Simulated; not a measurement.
`CNC(=O)[SiH2]Cl` → `C=C[Si](N)(O)Cl`  (isomerisation)

Gas-phase electronic energies from the program, PBE0-D4/def2-TZVP geometries. CCSD(T)/CBS is the MP2 limit (def2-TZVPP, def2-QZVPP) plus CCSD(T) − MP2 in def2-TZVPP, frozen cores. DFT in def2-TZVPP. B3LYP here is the variant with VWN-RPA as its local correlation; programs differ in this. Each species was taken in one conformer, which may not be the lowest.

| level | ΔE (kJ/mol) | difference from CCSD(T)/CBS |
| --- | --- | --- |
| PBE-D4 | -173.3 | 53.3 |
| r2SCAN-D4 | -198.3 | 28.3 |
| PBE0-D4 | -192.7 | 33.9 |
| B3LYP-D4 | -200.0 | 26.6 |
| ωB97X-V | -197.1 | 29.5 |
| ωB97M-V | -214.6 | 12.0 |
| B2PLYP | -206.2 | 20.4 |
| PBE | -169.9 | 56.7 |
| r2SCAN | -197.6 | 29.0 |
| PBE0 | -189.7 | 36.9 |
| B3LYP | -194.3 | 32.3 |
| HF/def2-TZVPP | -222.2 | 4.4 |
| MP2/def2-TZVPP | -226.0 | 0.6 |
| SCS-MP2/def2-TZVPP | -219.7 | 6.9 |
| CCSD/def2-TZVPP | -224.3 | 2.3 |
| CCSD(T)/def2-TZVPP | -219.1 | 7.5 |
| HF/def2-QZVPP | -223.8 | 2.8 |
| MP2/def2-QZVPP | -230.8 | -4.2 |
| SCS-MP2/def2-QZVPP | -224.9 | 1.7 |
| HF/CBS(def2) | -224.0 | 2.6 |
| MP2/CBS(def2) | -233.5 | -6.9 |
| CCSD/CBS(def2) | -231.8 | -5.2 |
| CCSD(T)/CBS | -226.6 | 0 |

Largest T1 diagnostic among the species: 0.015.

The D4 term adds −5.7 kJ/mol with B3LYP and −3.0 kJ/mol with PBE0; it sums over pairs of atoms, weighted by their polarisabilities, and B3LYP, whose exchange is more repulsive, gets the larger term. From PBE to PBE0 (25 % exact exchange), in def2-TZVPP and without D4, ΔE moves by −19.8 kJ/mol.

CCSD(T)/CBS has its own doubt, a few kJ/mol and more with outer-core shells, so smaller differences from it don't rank the levels.

Wall times of runs on species here (12 atoms): PBE0-D4/def2-TZVPP single point (2 runs), 2.6 s each; wB97X-V/def2-TZVPP single point (2 runs), 3.2 to 3.4 s each; r2SCAN-D4/def2-TZVPP single point (2 runs), 3 to 3.7 s each; MP2/def2-QZVPP single point (2 runs), 4.1 s each; wB97M-V/def2-TZVPP single point (2 runs), 4.2 to 5 s each; PBE0-D4/def2-TZVP relaxation (2 runs), 12 to 20 s each. They ran on one NVIDIA H100 GPU, with 2 threads of AMD EPYC 7R13. The hosts and some GPUs were shared, and the program was a development build.
